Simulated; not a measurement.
CH4N2Si, SMILES `N[SiH]1C=N1`. Charge 0, multiplicity 1.

Cartesian coordinates in Å:
```
N 0.859 -0.888 0.814
Si -0.017 0.448 0.252
C -0.699 0.579 -1.367
N -1.614 0.302 -0.500
H 0.848 -1.784 0.358
H 1.194 -0.935 1.761
H 0.254 1.599 1.131
H -0.825 0.680 -2.449
```

(1) What are the harmonic wavenumbers in cm⁻¹ at PBE0-D4/def2-TZVP (finite differences of forces, unscaled)? (An estimate is asked.)

(2) Is this a minimum?

(3) Give the ideal-gas thermochemistry at 298.15 K and 1 bar (rigid rotor, harmonic oscillator; point group C1, symmetry number 1).

(4) And at 400, 500, 600, 800 and 1000 K?

(5) Rotational constants (cm⁻¹)?

Results:

(1) The program gave: 175, 264, 281, 323, 617, 687, 739, 796, 848, 903, 979, 1213, 1547, 1574, 2289, 3074, 3623, 3724.

(2) Yes, all 18 modes are real.

(3) Zero-point energy 141.5 kJ/mol; H(298) − E = 158.1 kJ/mol; entropy 299.4 J/(mol·K), of which translation 162.2, rotation 101.6, vibration 35.6; G(298) − E = 68.8 kJ/mol.

(4) 
| T (K) | H − E (kJ/mol) | S (J/mol/K) | G − E (kJ/mol) |
| --- | --- | --- | --- |
| 400 | 167.4 | 326.2 | 36.9 |
| 500 | 177.9 | 349.7 | 3.1 |
| 600 | 189.5 | 370.7 | -32.9 |
| 800 | 215.0 | 407.4 | -110.9 |
| 1000 | 242.9 | 438.4 | -195.5 |

(5) 0.6113, 0.1519, 0.1486.

Wall-clock times of runs on this molecule (8 atoms): PBE0-D4/def2-TZVP relaxation, 31 s; PBE0-D4/def2-TZVP vibrational analysis, 1.7 min. They ran on 2 threads of Arm Neoverse V1. The hosts were shared with other jobs. The program was a development build.
